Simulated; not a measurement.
Geometry optimisation, RKS B3LYP/STO-3G.

The input (input.yaml):

```yaml
crystal:
  periodic: [false, false, false]
  atoms:
    - { symbol: P, position_ang: [0.2399, 1.7019, -0.6918] }
    - { symbol: "N", position_ang: [-0.2525, 0.1171, -0.6246] }
    - { symbol: C, position_ang: [-0.9937, -0.3853, 0.4719] }
    - { symbol: Si, position_ang: [1.0431, -0.9414, -0.6442] }
    - { symbol: H, position_ang: [0.5787, 1.9486, 0.627] }
    - { symbol: H, position_ang: [-1.0935, 2.3403, -0.5522] }
    - { symbol: H, position_ang: [-1.4641, -1.3226, 0.3403] }
    - { symbol: H, position_ang: [-0.4718, -0.3066, 1.4677] }
    - { symbol: H, position_ang: [0.5942, -2.3305, -0.9276] }
    - { symbol: H, position_ang: [1.9028, -0.8727, 0.5365] }
basis:
  gaussian: { orbitals: STO-3G }
hamiltonian:
  xc: b3lyp
relax:
  f_tol: 0.02
  max_steps: 50
```

Run as:

```bash
$ dft run input.yaml --threads 1 --pin off --max-ram 2048MiB --backend cpu --events-out ev --progress --plain --runs-dir out
```

**Question.** Where does it end, and by what steps?

**Answer.** The run converged. Limits of this set-up: minimal basis. After 13 steps the energy has fallen by 3.238 eV; Si4 moved furthest, 0.49 Å. Joined: C3–Si4.

| step | energy less start (eV) | largest force component (eV/Å) | accepted |
| --- | --- | --- | --- |
| 0 | 0.0000 | 4.777 | yes |
| 1 | -1.0455 | 3.067 | yes |
| 2 | -1.7201 | 1.725 | yes |
| 3 | -2.0201 | 3.199 | yes |
| 4 | -2.5240 | 1.676 | yes |
| 5 | -2.9542 | 1.633 | yes |
| 6 | -3.1494 | 1.196 | yes |
| 7 | -3.1811 | 0.556 | yes |
| 8 | -3.2331 | 0.274 | yes |
| 9 | -3.2366 | 0.084 | yes |
| 10 | -3.2374 | 0.125 | yes |
| 11 | -3.2382 | 0.029 | yes |
| 12 | -3.2382 | 0.034 | yes |
| 13 | -3.2384 | 0.007 | yes |

```xyz
10
Properties=species:S:1:pos:R:3
P 0.244 1.842 -0.683
N -0.275 0.113 -0.801
C -0.704 -0.596 0.509
Si 0.819 -1.211 -0.298
H 0.454 1.907 0.724
H -1.071 2.347 -0.535
H -1.670 -1.118 0.428
H -0.632 -0.021 1.447
H 0.839 -2.382 -1.141
H 2.080 -0.933 0.352
```

Whether the end is a true minimum wasn't checked by a vibrational analysis.

Time of the run: 34 s on 1 thread of Arm Neoverse V1 (shared host), peak memory 0.14 GiB.
